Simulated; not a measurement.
cis-Mn(MeOH)2(tfac)2 (C₁₂H₁₆F₆MnO₆). Charge 0, multiplicity 6. Geometry PBE-D4/def2-SVP.

Cartesian coordinates in Å:
```
C 0.6917 -3.5763 -0.2373
C 3.7993 0.5586 0.3055
C -1.6116 -0.0095 1.5055
C -3.0483 0.4590 1.5034
C -0.7822 0.3002 2.6307
C 0.5812 -0.0024 2.6744
C 1.3871 0.3548 3.9358
C -0.8968 -0.4451 -2.8174
C -1.6505 -1.2712 -3.8363
C -1.2808 0.9163 -2.6186
C -0.6789 1.7794 -1.6937
C -1.2641 3.1951 -1.5244
F 1.9691 -0.7516 4.4510
F 0.6426 0.9213 4.9100
F 2.3817 1.2272 3.6243
F -1.8717 3.2930 -0.3112
F -2.1822 3.5166 -2.4630
F -0.2892 4.1254 -1.5636
Mn 0.7548 -0.4553 -0.3199
O 1.6073 -2.5056 0.0131
O 2.7356 0.5240 -0.6500
O -1.2003 -0.6260 0.4728
O 1.2931 -0.5479 1.7588
O 0.0327 -1.0374 -2.1820
O 0.2993 1.5412 -0.9084
H 1.6828 -2.3539 0.9825
H 1.1332 -4.5560 0.0454
H 0.4810 -3.5694 -1.3228
H -0.2683 -3.4292 0.3043
H 2.3684 1.4241 -0.7860
H 4.6389 1.1876 -0.0604
H 4.1643 -0.4796 0.4184
H 3.4564 0.9161 1.2983
H -3.6811 -0.2726 0.9656
H -3.0926 1.4143 0.9373
H -3.4461 0.6413 2.5193
H -1.2311 0.8065 3.4940
H -2.2933 -1.9975 -3.2965
H -0.9330 -1.8631 -4.4369
H -2.2892 -0.6638 -4.5024
H -2.1086 1.3115 -3.2197
```

Single mean-field runs in def2-SVP, def2-TZVP are fitted with def2-universal-jkfit. At HF/STO-3G the charge 0 sextet is spin-contaminated (final ⟨S²⟩ up to 9.36, 8.75 for a pure state). No other spin state of charge 0 was run.

(1) Estimate the α-spin orbital energies around the gap (eV) with HF/STO-3G, PBE-D4/def2-SVP, PBE-D4/def2-TZVP, r2SCAN-D4/def2-TZVP, PBE0-D4/def2-TZVP.

Results:

(1) 
```tsv
orbital	HF/STO-3G	PBE-D4/def2-SVP	PBE-D4/def2-TZVP	r2SCAN-D4/def2-TZVP	PBE0-D4/def2-TZVP
HOMO−5	-6.34	-5.98	-6.19	-6.63	-8.06
HOMO−4	-6.30	-5.76	-5.97	-6.40	-7.91
HOMO−3	-5.65	-5.56	-5.76	-6.10	-7.10
HOMO−2	-5.37	-5.11	-5.32	-5.71	-6.84
HOMO−1	-5.04	-4.29	-4.49	-4.95	-6.50
HOMO	-4.80	-4.09	-4.29	-4.73	-6.29
LUMO	5.98	-2.45	-2.68	-2.60	-1.84
LUMO+1	6.23	-2.32	-2.56	-2.50	-1.76
LUMO+2	10.07	-0.10	-0.45	0.03	0.43
LUMO+3	10.76	0.56	0.17	0.57	1.13
LUMO+4	10.90	0.63	0.30	0.65	1.23
LUMO+5	13.23	1.02	0.41	1.08	1.49
β HOMO	-6.17	-5.73	-5.92	-6.15	-7.01
β LUMO	6.48	-2.62	-2.87	-2.68	-1.92
```

Cost: 5 timed runs behind this (inputs of 41 atoms) needed 6 to 15 s of wall time each (median 13 s), on one NVIDIA H100 GPU, with 4 threads of AMD EPYC 7R13. Of these: PBE-D4/def2-SVP single point, 7 s; PBE-D4/def2-TZVP single point, 13 s; r2SCAN-D4/def2-TZVP single point, 14 s; PBE0-D4/def2-TZVP single point, 15 s. Launch command: `dft run in.yaml --threads 4 --pin off --events-out ev --progress --plain --max-ram 46080MiB --backend cuda --devices 0, --max-vram 37GiB`. This isn't a like-for-like benchmark. The hosts and some GPUs were shared, so the times are rough. The program was a development build.
